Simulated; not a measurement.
The numbers below are computed, except where a source is named.
The mean radii <r> (bohr) of the occupied orbitals of an atom or ion are listed with their occupations. Level of theory: scalar-relativistic Kohn-Sham, r2SCAN, spin-polarised, spherical densities, finite nucleus; meta-GGA in the generalised Kohn-Sham scheme; Fermi nuclear charge, rms radius of each element as measured or else 0.836 A^(1/3) + 0.57 fm (a radial shooting solver on a logarithmic mesh with Libxc functionals).

| orbital | occ. | <r> |
|---|---|---|
| 1s down | 1 | 0.01388 |
| 1s up | 1 | 0.01388 |
| 2s up | 1 | 0.05826 |
| 2s down | 1 | 0.05826 |
| 2p up | 3 | 0.05413 |
| 2p down | 3 | 0.05413 |
| 3s up | 1 | 0.1502 |
| 3s down | 1 | 0.1502 |
| 3p up | 3 | 0.1542 |
| 3p down | 3 | 0.1542 |
| 3d up | 5 | 0.1403 |
| 3d down | 5 | 0.1403 |
| 4s up | 1 | 0.3258 |
| 4s down | 1 | 0.3258 |
| 4p up | 3 | 0.3502 |
| 4p down | 3 | 0.3502 |
| 4d up | 5 | 0.3640 |
| 4d down | 5 | 0.3640 |
| 4f up | 7 | 0.3623 |
| 4f down | 7 | 0.3623 |
| 5s up | 1 | 0.6830 |
| 5s down | 1 | 0.6832 |
| 5p up | 3 | 0.7661 |
| 5p down | 3 | 0.7667 |
| 5d up | 5 | 0.8992 |
| 5d down | 5 | 0.8995 |
| 6s up | 1 | 1.501 |
| 6s down | 1 | 1.480 |
| 6p up | 3 | 1.827 |
| 6p down | 3 | 1.778 |
| 6d up | 4 | 2.732 |

Name the element and its charge. Open shells, if any, are filled with parallel spins first.

Answer. Z = 91, protactinium, charge +1: Pa+ in [Rn] 6d4. The 1s radius gives Z: for a bare nucleus <r> = (2 gamma + 1)/(2Z) with gamma = sqrt(1 - (Z/c)^2), 0.01371 bohr for Z = 91, and screening makes it slightly larger (0.01388 here). The occupations add up to 90, and the charge is Z minus that.

Run time: the calculation behind this took 0.27 s of wall time on one thread (processor not recorded).
